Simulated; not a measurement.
`O=C[CH2][ZnH]` + `C=CCN` → `C=[CH][ZnH]` + `NCCC=O`  (formal exchange of groups at a Zn–C bond)

Computed with an electronic-structure code on PBE0-D4/def2-TZVP structures; ΔE is electronic, products minus reactants. CBS: MP2 limit from def2 TZ/QZ plus the TZ coupled-cluster correction, frozen cores. Functionals use def2-TZVPP. B3LYP here is the variant with VWN-RPA as its local correlation; programs differ in this. Scalar relativity is left out up to krypton. Each species was taken in one conformer, which may not be the lowest.

`O=C[CH2][ZnH]`:

```xyz
8

O    -0.635    1.973    0.357
C    -0.653    0.976   -0.324
C    -0.490   -0.399    0.170
Zn    1.435   -0.820    0.220
H    -0.772    1.064   -1.429
H    -0.835   -0.493    1.203
H    -0.978   -1.130   -0.479
H     2.930   -1.172    0.282
```

`C=CCN`:

Cartesian coordinates in Å:
```
C 1.557 -0.166 -1.006
C 0.593 -0.515 -0.169
C -0.734 0.159 -0.061
N -0.982 0.603 1.307
H 2.494 -0.708 -1.053
H 1.443 0.680 -1.678
H 0.746 -1.366 0.493
H -1.506 -0.534 -0.438
H -0.748 1.035 -0.717
H -1.910 1.000 1.383
H -0.952 -0.188 1.940
```

`C=[CH][ZnH]`:

```xyz
7

C     0.444   -0.822   -0.755
C     0.250   -0.245    0.431
Zn   -0.820    1.339    0.698
H     0.009   -0.437   -1.675
H     1.053   -1.717   -0.876
H     0.740   -0.723    1.280
H    -1.676    2.604    0.897
```

`NCCC=O`:

Cartesian coordinates in Å:
```
N -0.513 -0.875 1.595
C 0.345 -0.428 0.512
C -0.448 0.431 -0.463
C 0.441 1.086 -1.475
O 0.335 0.971 -2.664
H -1.244 -1.480 1.239
H 0.014 -1.418 2.267
H 0.828 -1.245 -0.045
H 1.150 0.175 0.947
H -1.211 -0.152 -0.986
H -0.947 1.220 0.113
H 1.252 1.715 -1.041
```

Q: Is it downhill or uphill in electronic energy at CCSD(T)/CBS, and by how much? (An estimate is asked.)

A: Computed: Uphill: ΔE = +23.2 kJ/mol.

Q: What do these levels give: ωB97X-V, B3LYP, CCSD(T)/def2-TZVPP, HF/def2-QZVPP, SCS-MP2/def2-QZVPP, HF/CBS(def2)? (An estimate is asked.)

A: Computed: ωB97X-V 21.8, B3LYP 26.5, CCSD(T)/def2-TZVPP 20.9, HF/def2-QZVPP 20.7, SCS-MP2/def2-QZVPP 22.2, HF/CBS(def2) 20.8 kJ/mol.

Largest T1 diagnostic among the species: 0.016.

Wall times of runs on species here (7 to 12 atoms): PBE0-D4/def2-TZVPP single point (4 runs), 1.2 to 3 s each; wB97X-V/def2-TZVPP single point (4 runs), 2.6 to 8.5 s each; PBE0-D4/def2-TZVP relaxation (4 runs), 11 to 22 s each; MP2/def2-QZVPP single point (2 runs), 16 to 21 s each; PBE0-D4/def2-TZVP vibrational analysis (3 runs), 86 s to 1.8 min each; CCSD(T)/def2-TZVPP single point (2 runs), 61 s to 2.2 min each. They ran on 2 to 4 threads of various AMD EPYC and Arm Neoverse processors (where recorded). Some hosts were shared with other jobs. The program was a development build.
